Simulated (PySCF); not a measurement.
## `InChI=1S/C7H4F2O/c1-4-5(3-10)2-6(8)7(4)9/h2-3H,1H2`

Geometry:
| atom | x (Å) | y (Å) | z (Å) |
| --- | --- | --- | --- |
| C1 | -0.624 | 1.456 | 1.264 |
| C2 | 0.042 | 0.538 | 0.557 |
| C3 | -0.478 | -0.340 | -0.504 |
| C4 | -1.844 | -0.368 | -0.985 |
| O5 | -2.751 | 0.324 | -0.587 |
| C6 | 0.552 | -1.117 | -0.949 |
| C7 | 1.742 | -0.784 | -0.216 |
| F8 | 2.917 | -1.377 | -0.425 |
| C9 | 1.455 | 0.194 | 0.679 |
| F10 | 2.274 | 0.783 | 1.547 |
| H11 | -1.672 | 1.625 | 1.086 |
| H12 | -0.130 | 2.043 | 2.021 |
| H13 | -2.004 | -1.111 | -1.790 |
| H14 | 0.520 | -1.866 | -1.719 |

Method: GIAO CAM-B3LYP/pcSseg-1 magnetisability, rotational g tensor and spin-rotation constants, non-relativistic, gas phase in PySCF 2.14.0. Geometry: GFN2-xTB.

Q: Give the nuclear spin-rotation constants along the inertial axes (H = +C I·J) beside the isotropic shieldings.

A: Rotational constants 2.4224, 1.0083, 0.7119 GHz. A star marks the isotopologue with that one atom substituted, in its own axes.
```
atom  isotope  Caa (kHz)  Cbb (kHz)  Ccc (kHz)  mean (kHz)  σ (ppm)
  F8      19F      2.752      1.029      0.076       1.286    339.5
 F10      19F      3.019      1.062     -0.034       1.349    340.1
 H11       1H      0.237     -0.088     -0.071       0.026     23.7
 H12       1H     -0.152      0.071     -0.083      -0.055     24.7
 H13       1H     -0.162      0.104     -0.063      -0.040     21.9
 H14       1H     -0.245      0.115     -0.093      -0.074     24.8
  C1     13C*      1.130      0.451      0.078       0.553     36.4
  C2     13C*      1.142      0.394      0.108       0.548     40.0
  C3     13C*      0.939      0.417      0.098       0.485     56.7
  C4     13C*      1.171      0.510      0.171       0.617     -9.7
  O5     17O*     -2.298     -0.785     -0.003      -1.028   -309.0
  C6     13C*      1.020      0.456      0.109       0.528     36.6
  C7     13C*      1.075      0.362      0.185       0.541     27.8
  C9     13C*      1.125      0.341      0.181       0.549     29.2
```
For the geometry as given, no vibrational averaging.

Run time: the PySCF run behind this (14 atoms in its input) needed 76 s on one thread of Arm Neoverse V1, with a peak memory of 1 GiB. The host was shared, so the time is rough.
